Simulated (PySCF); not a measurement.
**²⁹Si chemical shifts**

[PySCF: coordinates at the PBE0-D3(BJ)/def2-SVP level; PBE0/pcSseg-1 with gauge-including orbitals; no solvent model; non-relativistic; averaged over atoms made equivalent by symmetry, fast rotation or ring inversion; a single conformation]

Shieldings were converted by a linear fit to measured shifts: ²⁹Si (scatter 9.7 ppm rms, 23.4 ppm with the 5 outliers that the fit left out vs TMS, solution or neat liquid). Occasional misses reach two or three times the rms, and more in compound classes unlike the fitted ones.

Q: Give the ²⁹Si shifts of `CC#C[SiH2]/C(Cl)=C\[SiH3]`, `C1C[SiH2]1`, `[SiH3]/C=C\[SiH3]`, `C#C[Si@]1(Cl)CCC[SiH2]1`, `ClC[SiH]1C=C[SiH2]C=C1`, `CC#C[SiH2]/C(Cl)=C/[SiH3]`.

A: 
| compound | environment | δ (ppm) |
| --- | --- | --- |
| [CH3:1][C:2]#[C:3][SiH2:4]/[C:5]([Cl:6])=[CH:7]\[SiH3:8] | Si4: silicon bonded to 2 C, 2 H | -75.4 |
| [CH3:1][C:2]#[C:3][SiH2:4]/[C:5]([Cl:6])=[CH:7]\[SiH3:8] | Si8: silicon bonded to C, 3 H | -79.8 |
| C1C[SiH2]1 | silicon bonded to 2 C, 2 H, in a 3-membered ring | -136.6 |
| [SiH3]/C=C\[SiH3] | silicon bonded to C, 3 H (×2) | -79.3 |
| [CH:1]#[C:2][Si@:3]1([Cl:4])[CH2:5][CH2:6][CH2:7][SiH2:8]1 | Si3: silicon bonded to 2 C, Cl, Si, in a 5-membered ring | -6.3 |
| [CH:1]#[C:2][Si@:3]1([Cl:4])[CH2:5][CH2:6][CH2:7][SiH2:8]1 | Si8: silicon bonded to C, Si, 2 H, in a 5-membered ring | -65.9 |
| [Cl:1][CH2:2][SiH:3]1[CH:4]=[CH:5][SiH2:6][CH:7]=[CH:8]1 | Si3: silicon bonded to 3 C, H, in a 6-membered ring | -56.3 |
| [Cl:1][CH2:2][SiH:3]1[CH:4]=[CH:5][SiH2:6][CH:7]=[CH:8]1 | Si6: silicon bonded to 2 C, 2 H, in a 6-membered ring | -72.4 |
| [CH3:1][C:2]#[C:3][SiH2:4]/[C:5]([Cl:6])=[CH:7]/[SiH3:8] | Si4: silicon bonded to 2 C, 2 H | -71.9 |
| [CH3:1][C:2]#[C:3][SiH2:4]/[C:5]([Cl:6])=[CH:7]/[SiH3:8] | Si8: silicon bonded to C, 3 H | -84.3 |

Time and hardware: 6 timed runs behind this (PBE0/pcSseg-1 NMR shielding; inputs of 9 to 17 atoms) took 6.6 to 79 s of wall time each (median 35 s), on one thread of various AMD EPYC and Arm Neoverse processors (where recorded). Some hosts were shared with other jobs, which can slow a run.
